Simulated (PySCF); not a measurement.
Here is a job for PySCF.
```python
from pyscf import gto, scf

mol = gto.Mole()
mol.atom = '''
    Cl   -0.00000000   -0.00000000   -0.46314092
    O     0.00000000    0.00000000    0.98417445
'''
mol.basis = 'cc-pvdz'
mol.charge = 1
mol.spin = 2
mol.verbose = 4
mol.build()

mf = scf.UHF(mol)
mf.kernel()
```

### Question
What is the computed HOMO energy (HF/cc-pVDZ (PySCF))?

### Answer
-23.31 eV

### Question
What is the computed Mulliken (on the basis functions themselves) charges in atom order (HF/cc-pVDZ)?

### Answer
Cl1 0.81, O2 0.19

### Question
Give the nuclear repulsion energy at the level HF/cc-pVDZ.

### Answer
49.7252 Eh

### Question
What is the computed <S^2> (HF/cc-pVDZ)?

### Answer
2.038

These values belong to the state on which the SCF converged, which isn't shown to be the lowest.
